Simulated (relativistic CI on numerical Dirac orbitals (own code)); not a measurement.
**Slater and spin-orbit integrals, Cf LXXX**

Method of calculation: Dirac-Coulomb-Breit CI, separate exchange-only KLI orbitals for each configuration, a model potential for QED, unscaled Slater integrals (own radial code, finite nucleus).

Slater integrals F^k, G^k are unscaled and averaged over j, outside the closed core [Ne]; ζ comes from projecting the Hamiltonian with its Breit term on Σ l·s of the shell.

- 3s2 3p6 3d: ζ(3d) = 916500 cm⁻¹; <r>(3d) = 0.1174, <r^2>(3d) = 0.01594 (bohr units).
- 3s2 3p5 3d2: ζ(3p) = 7.4887e+06, F^2(3d,3d) = 871440, F^4(3d,3d) = 563670, F^2(3p,3d) = 752460, G^1(3p,3d) = 791170, G^3(3p,3d) = 529400, ζ(3d) = 911830 cm⁻¹; <r>(3p) = 0.1293, <r^2>(3p) = 0.01954, <r>(3d) = 0.1175, <r^2>(3d) = 0.01596 (bohr units).
- 3s 3p6 3d2: F^2(3d,3d) = 871250, F^4(3d,3d) = 563550, G^2(3s,3d) = 647350, ζ(3d) = 915080 cm⁻¹; <r>(3s) = 0.1271, <r^2>(3s) = 0.01862, <r>(3d) = 0.1175, <r^2>(3d) = 0.01597 (bohr units).

Question: Give the Racah parameters of the d shell in 3s2 3p5 3d2.

Answer: B = F²/49 − 5F⁴/441 = 11394 cm⁻¹ and C = 35F⁴/441 = 44736 cm⁻¹.

Averages of the first 10 configurations, taken without configuration mixing, which lowers the lowest level and can move excited configurations by several eV; other configurations of the list can lie among them:

```
Configuration  Parity  States  Average energy above the lowest level (eV)
   3s2 3p6 3d    even      10                                       171.7
  3s2 3p5 3d2     odd     270                                      1197.5
   3s 3p6 3d2    even      90                                      2477.4
   3s2 3p6 4s    even       2                                      4036.4
   3s2 3p6 4p     odd       6                                      4533.2
   3s2 3p6 4d    even      10                                      4951.8
3s2 3p5 3d 4s     odd     120                                      5048.2
   3s2 3p6 4f     odd      14                                      5167.6
3s2 3p5 3d 4p    even     360                                      5545.4
      3p6 3d3    even     120                                      4799.8
```

Time and hardware: the run behind this took 0.58 s on one thread of Intel Xeon Platinum 8375C (Ice Lake). The host was shared with other jobs, which can slow a run.
